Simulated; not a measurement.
Problem. These are the eigenvalues of the occupied orbitals of an atom or ion with whole-number occupations (Ry). Calculated with a radial shooting solver on a logarithmic mesh with Libxc functionals: Dirac Kohn-Sham, PBE, spin-unpolarised, spherical densities, point nucleus.

1s1/2: -7239.545
2s1/2: -1319.701
2p1/2: -1269.452
2p3/2: -1067.232
3s1/2: -326.2868
3p1/2: -303.5812
3p3/2: -257.8399
3d3/2: -221.1414
3d5/2: -211.5734
4s1/2: -80.15218
4p1/2: -70.15808
4p3/2: -58.56833
4d3/2: -42.44500
4d5/2: -40.27643
4f5/2: -19.26654
4f7/2: -18.73576
5s1/2: -17.06474
5p1/2: -13.39432
5p3/2: -10.88699
5d3/2: -5.57443
5d5/2: -5.22120
6s1/2: -3.15412
6p1/2: -2.20802
6p3/2: -1.85313

Which element is it, and in what charge state? The configuration may be excited. Open shells, if any, fill j = l - 1/2 first.

Solution. Z = 86, radon, charge +2: Rn2+ in [Xe] 4f13 5d10 6s2 6p5. The list shows which subshells hold electrons but not how many an open one holds; the 1s level, -3619.8 hartree, gives Z - s = 85.1 by -(Z - s)^2/2, which with screening and relativity narrows Z to a few neighbours, and the depths of the outer levels then fix element, charge and occupations together.

The run behind this took 0.25 s (wall time) on one thread (processor not recorded).
